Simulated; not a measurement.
`FC[CH](Cl)[GeH3]`, charge 0, multiplicity 1.

(1) Give a relaxed structure at PBE0-D4/def2-TZVP. (An estimate is asked.)

Answers

(1) The calculation gave: 
Z-matrix (Å, degrees):
```
C
C 1 1.500
F 1 1.379 2 111.3
H 1 1.096 2 109.3 3 -118.7
H 1 1.094 2 111.2 3 120.4
Ge 2 1.979 1 112.3 3 173.3
Cl 2 1.788 1 111.0 3 -65.4
H 2 1.091 1 109.6 3 51.7
H 6 1.540 2 109.1 1 -59.7
H 6 1.531 2 108.0 1 -179.7
H 6 1.534 2 108.5 1 60.1
```
This is one stationary point; other conformers may exist.

Wall time of a run on this molecule (11 atoms): PBE0-D4/def2-TZVP relaxation, 23 s. It ran on one NVIDIA H100 GPU, with 2 threads of AMD EPYC 7R13. The host and GPU were shared, and the program was a development build.
